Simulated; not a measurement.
Cm5+, 91 electrons, occupied as [Rn] 5f5.

Calculated with a radial shooting solver on a logarithmic mesh with Libxc functionals: scalar-relativistic Kohn-Sham, PBE, spin-polarised, spherical densities, finite nucleus; open shells are filled with parallel spins first (spin-orbit coupling, left out, can overturn this in heavy ions); Fermi nuclear charge, rms radius 5.8153 fm.

Energy parts (eV):
| part | energy |
|---|---|
| total | -848847.20 |
| kinetic | 1015763.66 |
| electron-nucleus | -2159059.74 |
| Hartree | 308264.74 |
| exchange-correlation | -13815.85 |

Orbitals (lengths in bohr, moments of r in powers of bohr; r(90%) holds 90 % of the orbital's charge):
1s down: occ. 1; eigenvalue (eV) -128761.8; r(90%) 0.0238; <r> 0.01280
1s up: occ. 1; eigenvalue (eV) -128761.8; r(90%) 0.0238; <r> 0.01280
2s up: occ. 1; eigenvalue (eV) -24529.70; r(90%) 0.0841; <r> 0.05371
2s down: occ. 1; eigenvalue (eV) -24529.68; r(90%) 0.0841; <r> 0.05371
2p up: occ. 3; eigenvalue (eV) -20085.87; r(90%) 0.0830; <r> 0.05065
2p down: occ. 3; eigenvalue (eV) -20085.85; r(90%) 0.0830; <r> 0.05065
3s up: occ. 1; eigenvalue (eV) -6326.981; r(90%) 0.204; <r> 0.1387
3s down: occ. 1; eigenvalue (eV) -6326.294; r(90%) 0.204; <r> 0.1387
3p up: occ. 3; eigenvalue (eV) -5105.356; r(90%) 0.215; <r> 0.1439
3p down: occ. 3; eigenvalue (eV) -5104.632; r(90%) 0.215; <r> 0.1439
3d up: occ. 5; eigenvalue (eV) -4111.035; r(90%) 0.203; <r> 0.1312
3d down: occ. 5; eigenvalue (eV) -4110.468; r(90%) 0.203; <r> 0.1312
4s up: occ. 1; eigenvalue (eV) -1699.461; r(90%) 0.427; <r> 0.2989
4s down: occ. 1; eigenvalue (eV) -1699.026; r(90%) 0.427; <r> 0.2989
4p up: occ. 3; eigenvalue (eV) -1300.818; r(90%) 0.467; <r> 0.3237
4p down: occ. 3; eigenvalue (eV) -1300.459; r(90%) 0.467; <r> 0.3237
4d up: occ. 5; eigenvalue (eV) -922.6861; r(90%) 0.495; <r> 0.3351
4d down: occ. 5; eigenvalue (eV) -922.2849; r(90%) 0.495; <r> 0.3350
4f up: occ. 7; eigenvalue (eV) -530.9358; r(90%) 0.505; <r> 0.3274
4f down: occ. 7; eigenvalue (eV) -530.2832; r(90%) 0.504; <r> 0.3273
5s up: occ. 1; eigenvalue (eV) -434.1846; r(90%) 0.864; <r> 0.6134
5s down: occ. 1; eigenvalue (eV) -432.0051; r(90%) 0.862; <r> 0.6120
5p up: occ. 3; eigenvalue (eV) -308.2310; r(90%) 0.981; <r> 0.6914
5p down: occ. 3; eigenvalue (eV) -305.4044; r(90%) 0.979; <r> 0.6896
5d up: occ. 5; eigenvalue (eV) -181.3707; r(90%) 1.16; <r> 0.7994
5d down: occ. 5; eigenvalue (eV) -178.0070; r(90%) 1.16; <r> 0.7975
6s up: occ. 1; eigenvalue (eV) -111.8190; r(90%) 1.83; <r> 1.298
6s down: occ. 1; eigenvalue (eV) -108.8316; r(90%) 1.84; <r> 1.309
6p up: occ. 3; eigenvalue (eV) -78.6753; r(90%) 2.20; <r> 1.550
6p down: occ. 3; eigenvalue (eV) -76.4934; r(90%) 2.23; <r> 1.569
5f up: occ. 5; eigenvalue (eV) -64.3057; r(90%) 1.69; <r> 1.098
5f down: occ. 0; eigenvalue (eV) -60.9271; r(90%) 1.72; <r> 1.112

The highest occupied level is 5f up at -64.306 eV. The electron density at the nucleus is 9.651e+06 e/bohr^3 (large components only). Spin moment in Bohr magnetons: 5. The spin density at the nucleus is -15.33 e/bohr^3 (1s 0.06, 2s -2.60, 3s -19.84, 4s 18.98, 5s -74.64, 6s 62.71). Summed over all electrons, <r^2> = 42.77 bohr^2, which gives a Langevin (diamagnetic) susceptibility term of -33.9 x 10^-6 cm^3/mol. The density falls to 0.001 e/bohr^3 at r = 3.16 bohr. For comparison, the ionisation energy in NIST's Atomic Spectra Database is 69 eV (theoretical). In exact Kohn-Sham theory the highest level is minus the ionisation energy, but local and semilocal functionals leave it too shallow, through self-interaction and a potential that decays too fast; potentials with the right tail come closer.

The calculation behind this took 0.24 s of wall time on one thread (processor not recorded).
